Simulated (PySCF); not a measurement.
Several orderings of computed values.

Each SMILES stands for a single optimised conformer of the isolated species, non-relativistic unless stated. Electronic properties by PySCF.

Dipoles, sizes and rotational constants follow the conformer. The torsions of the flexible species, by atom-mapped SMILES:
- `[CH3:1][C:2](=[O:3])[O:4][SiH2:5][CH2:6][Cl:7]`: C1–C2–O4–Si5 -178°, C2–O4–Si5–C6 179°, O4–Si5–C6–Cl7 -68°
- `[CH3:1][CH2:2][SiH2:3][CH2:4][O:5][SiH3:6]`: C1–C2–Si3–C4 179°, C2–Si3–C4–O5 -48°, Si3–C4–O5–Si6 -73°
- `[OH:1][CH2:2][CH2:3][SiH2:4][CH2:5][SiH3:6]`: O1–C2–C3–Si4 69°, C2–C3–Si4–C5 87°, C3–Si4–C5–Si6 -57°, H–O1–C2–C3 -58°

The conformers of `F[C@@H]1OCC[C@@H](F)O1` and `Cl[SiH]1OCCCO1` aren't listed.

Task: Rank by lowest triplet excitation (Tamm–Dancoff), lowest first (TDA CAM-B3LYP/def2-SVPD at GFN2-xTB geometries).
A. `Cl[SiH]1OCCCO1` (C3H7ClO2Si)
B. `CC[SiH2]CO[SiH3]` (C3H12OSi2)
C. `F[C@@H]1OCC[C@@H](F)O1` (C4H6F2O2)
D. `C(O)C[SiH2]C[SiH3]` (C3H12OSi2)
E. `C(=O)(C)O[SiH2]CCl` (C3H7ClO2Si)
F. `C=CC#CC` (C5H6)
G. `C1=CCC=C1` (C5H6)
H. `FPF` (F2HP)

Result: G (3.14 eV), F (3.48 eV), H (4.63 eV), E (5.40 eV), B (6.22 eV), D (6.91 eV), A (7.70 eV), C (8.23 eV).

Task: Give the two extremes of that set in kJ/mol.

Result: `C1=CCC=C1`: 303 kJ/mol; `F[C@@H]1OCC[C@@H](F)O1`: 794 kJ/mol.

Task: Rank by lowest singlet excitation, highest first (TDDFT CAM-B3LYP/def2-SVPD at GFN2-xTB geometries).
A. `C1=CCC=C1`
B. `Cc1cccc(F)p1`
C. `CC(=O)O[SiH2]CCl`
D. `F[C@@H]1OCC[C@@H](F)O1`
E. `OCC[SiH2]C[SiH3]`
F. `Cl[SiH]1OCCCO1`

Result: D (8.34 eV), F (7.90 eV), E (7.22 eV), C (5.88 eV), A (5.23 eV), B (4.72 eV).

Task: Rank by smallest rotational constant, lowest first (GFN2-xTB).
A. `C=CC#CC` (C5H6)
B. `FPF` (F2HP)
C. `c1pc(cc(c1)F)C` (C6H6FP)
D. `Cc1pcccc1F` (C6H6FP)

Result: C (0.987 GHz), D (1.074 GHz), A (2.070 GHz), B (6.762 GHz).

Task: Give the two extremes of that set in cm⁻¹.

Result: `Cc1cc(F)ccp1`: 0.0329 cm⁻¹; `FPF` (difluorophosphine): 0.2256 cm⁻¹.

Task: Rank by HOMO energy, highest first (CAM-B3LYP/def2-SVPD at GFN2-xTB geometries).
A. `C=CC#CC` (C5H6)
B. `CC[SiH2]CO[SiH3]` (C3H12OSi2)
C. `C1O[SiH](Cl)OCC1` (C3H7ClO2Si)
D. `FPF` (F2HP)
E. `p1c(cccc1C)F` (C6H6FP)

Result: A (-7.98 eV), E (-8.27 eV), B (-8.84 eV), C (-9.75 eV), D (-9.88 eV).

Task: By how much do the two ends of that ranking differ?

Result: By 1.90 eV, between `C=CC#CC` and `FPF` (difluorophosphine).

Task: Rank by dipole moment, highest first (CAM-B3LYP/def2-SVPD at GFN2-xTB geometries).
A. `OCC[SiH2]C[SiH3]`
B. `CC(=O)O[SiH2]CCl`
C. `c1(cccc(F)p1)C`
D. `C=CC#CC`
E. `C1=CCC=C1`

Result: C (2.90 D), A (2.21 D), B (1.89 D), D (0.62 D), E (0.47 D).

Task: Give the two extremes of that set in atomic units.

Result: `C1=CCC=C1`: 0.18 au; `Cc1cccc(F)p1`: 1.14 au.

Task: Rank by electronic spatial extent ⟨r²⟩ about the centre of nuclear charge, highest first (CAM-B3LYP/def2-SVPD at GFN2-xTB geometries).
A. `FPF` (F2HP)
B. `C1=CCC=C1` (C5H6)
C. `CC(=O)O[SiH2]CCl` (C3H7ClO2Si)
D. `Cc1cccc(F)p1` (C6H6FP)
E. `OCC[SiH2]C[SiH3]` (C3H12OSi2)
F. `C=CC#CC` (C5H6)
G. `CC[SiH2]CO[SiH3]` (C3H12OSi2)

Result: C (1465 bohr²), G (1346 bohr²), E (1256 bohr²), D (1090 bohr²), F (596 bohr²), B (329 bohr²), A (188 bohr²).

Task: By how much do the two ends of that ranking differ?

Result: By 1277 bohr², between `CC(=O)O[SiH2]CCl` and `FPF` (difluorophosphine).

Wall time of the runs: TDDFT CAM-B3LYP/def2-SVPD (9 runs, 4 to 18 atoms), 5.5 to 97 s each; TDDFT B3LYP/def2-SVPD (2 runs, 14 atoms), 62 to 66 s each. They ran on one thread of various Arm Neoverse processors (where recorded). The times give a sense of scale, and aren't a controlled comparison. Some hosts were shared, so the times are rough.
